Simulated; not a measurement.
Reactions of `FCOB[SiH3]`.

Gas-phase electronic energies from the program, PBE0-D4/def2-TZVP geometries. CBS: MP2 limit from def2 TZ/QZ plus the TZ coupled-cluster correction, frozen cores. This one scheme is used for every species. Functionals use def2-TZVPP. For Ge outer-core shells are correlated without core-valence functions, which leaves a few kJ/mol of doubt a bond. Scalar relativity is left out up to krypton. One conformer a species, not always the lowest. Close contacts that the SMILES don't draw, and that count in the energies: S···Al 2.54 Å in `[AlH2][O]CS`; S···Al 2.50 Å in `[AlH2][O]CS[SiH3]`.

```csv
reaction,ωB97X-V (kJ/mol)
`FCOB[SiH3]` + `N[SiH3]` → `FCN[SiH3]` + `OB[SiH3]`,-22
`FCOB[SiH3]` + NH₃ → `NBOCF` + SiH₄,-149
`FCOB[SiH3]` + `[F][GeH]1[BH][CH2]1` → `[F][Ge]1([SiH3])[BH][CH2]1` + `BOCF`,-47
`FCOB[SiH3]` → `OC([SiH3])BF`,-64
`FCOB[SiH3]` + `[AlH2][O]CS` → `[AlH2][O]CS[SiH3]` + `BOCF`,-77
`FCOB[SiH3]` + H₂O → `OCOB[SiH3]` + H–F,-1
`FCOB[SiH3]` + `C=NBF` → `C=NB[SiH3]` + `FBOCF`,-50
`FCOB[SiH3]` + H–F → `FBOCF` + SiH₄,-179
`FCOB[SiH3]` + `COB(O)F` → `COB(F)O[SiH3]` + `BOCF`,-112
`FCOB[SiH3]` → `OBC(F)[SiH3]`,-63
```

Q: Give the CCSD(T)/CBS values in the same order. (Estimate.)

A: Computed: -23, -147, -52, -72, -83, -6, -55, -172, -115, -68 kJ/mol.

Largest T1 diagnostic: 0.017, for `C=NB[SiH3]`.

Wall-clock times of runs on species here (2 to 12 atoms): PBE0-D4/def2-TZVPP single point (22 runs), 0.15 to 6 s each; PBE0-D4/def2-TZVP vibrational analysis (18 runs), 0.8 s to 3.9 min each. They ran on 2 to 4 threads of various AMD EPYC, Arm Neoverse and Intel Xeon processors (where recorded). Some hosts were shared, and the program was a development build.
